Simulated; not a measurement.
The numbers below are computed, except where a source is named.
Kinetic energies: the exact non-interacting value of the Kohn-Sham orbitals and orbital-free approximations, in hartree. Species: Mg+ [Ne] 3s1; Og [Rn] 5f14 6d10 7s2 7p6; Fr [Rn] 7s1. Code: a radial shooting solver on a logarithmic mesh with Libxc functionals. Model: non-relativistic Kohn-Sham, PBE, spin-polarised, spherical densities, point nucleus. Every spin shell is full or empty, so the densities are truly spherical. Functionals are evaluated on that one density, not self-consistently.

functional	Mg+	Og	Fr
exact	199.333	46322.7	22474.8
Thomas-Fermi	183.54	44434	21469
TF + vW	315.91	58819	29202
TF + vW/5	210.01	47311	23015
LC94	199.49	46336	22484
APBEK	199.76	46340	22489
Perdew 92	198.28	46035	22330
Thakkar	199.27	45910	22298
Pearson	195.36	45979	22296
LKT	267.60	52693	25942
Ernzerhof	199.84	46111	22373

Cost: 3 timed runs behind this took 0.21 to 0.55 s of wall time each, on one thread of Intel Xeon Platinum 8259CL. The hosts were shared, so the times are rough.
